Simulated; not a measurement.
Consider the isomerisation: `BCC=N` → `BN=CC`.

Computed with an electronic-structure code on PBE0-D4/def2-TZVP structures; ΔE is electronic, products minus reactants. CBS: MP2 limit from def2 TZ/QZ plus the TZ coupled-cluster correction, frozen cores. DFT in def2-TZVPP. B3LYP here is the variant with VWN-RPA as its local correlation; programs differ in this. HSE06 is defined as in plane-wave codes. Each species was taken in one conformer, which may not be the lowest.

(1) Is it downhill or uphill in electronic energy at CCSD(T)/CBS, and by how much? (Estimate.)

(2) What do these levels give: PBE-D4, PBE-QIDH, B3LYP, HSE06, RPA@PBE/def2-TZVPP, MP2/CBS(def2)? (An estimate is asked.)

(3) What do rigid-rotor, harmonic-oscillator terms from PBE0-D4/def2-TZVP frequencies (298.15 K, 1 bar) make of the CCSD(T)/CBS value? (Best estimate.)

Largest T1 diagnostic among the species: 0.015.

## Answers

(1) The calculation gave: Downhill: ΔE = -115.7 kJ/mol.

(2) The program gave: PBE-D4 -133.7, PBE-QIDH -118.4, B3LYP -131.5, HSE06 -126.4, RPA@PBE/def2-TZVPP -110.4, MP2/CBS(def2) -117.4 kJ/mol.

(3) The calculation gave: ΔZPE = +2.3 kJ/mol, ΔH = -113.3 kJ/mol, ΔS = 0 J/(mol·K), ΔG = -113.4 kJ/mol.

Leaving LDA and LC-ωPBE aside and taking each functional with its dispersion term where it has one, the values, not all of them listed here, spread over 20.5 kJ/mol, from BLYP-D4 to ωB97X-V. LDA lies −12.2 kJ/mol from PBE without D4. From BLYP to BHLYP (50 % exact exchange), in def2-TZVPP and without D4, ΔE moves by +15.0 kJ/mol. At CCSD(T), def2-SVP lies −17.5 kJ/mol from the extrapolated value and def2-TZVPP −0.1 kJ/mol.

Wall-clock times of runs on species here (10 atoms): BLYP-D4/def2-TZVPP single point (2 runs), 1.8 to 2.4 s each; PBE0-D4/def2-TZVPP single point (2 runs), 2 to 3.2 s each; wB97X-V/def2-TZVPP single point (2 runs), 6.5 to 9 s each; PBE0-D4/def2-TZVP vibrational analysis (2 runs), 1.7 to 2.1 min each. They ran on 2 threads of Arm Neoverse V1 or Arm Neoverse V2. The hosts were shared, so the times are rough. The program was a development build.
